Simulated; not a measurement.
Species: Hf LXIX. Configuration: [He] 2s2.

All-electron calculation, scalar-relativistic Kohn-Sham, PBEsol, spin-polarised, spherical densities, finite nucleus; Fermi nuclear charge, rms radius 5.347 fm. Program: a radial shooting solver on a logarithmic mesh with Libxc functionals.

Energy parts (eV):
| part | energy |
|---|---|
| total | -187686.98 |
| kinetic | 218432.82 |
| electron-nucleus | -409586.13 |
| Hartree | 5180.42 |
| exchange-correlation | -1714.09 |

Orbitals (lengths in bohr, moments of r in powers of bohr; <r^-3> diverges for s and p1/2):
orbital  occ.  eigenvalue (eV)  <r^-3>  <1/r>      <r>
1s          2        -73409.40       -  83.99  0.01892
2s          2        -18091.90       -  20.55  0.07696
2p          0        -16916.03   19970  18.73  0.06779
3s          0        -7759.559       -  8.715   0.1789

The highest occupied level is 2s at -18091.9 eV. The electron density at the nucleus is 1.26e+06 e/bohr^3 (large components only).

Run time: the calculation behind this took 0.08 s of wall time on one thread (processor not recorded).
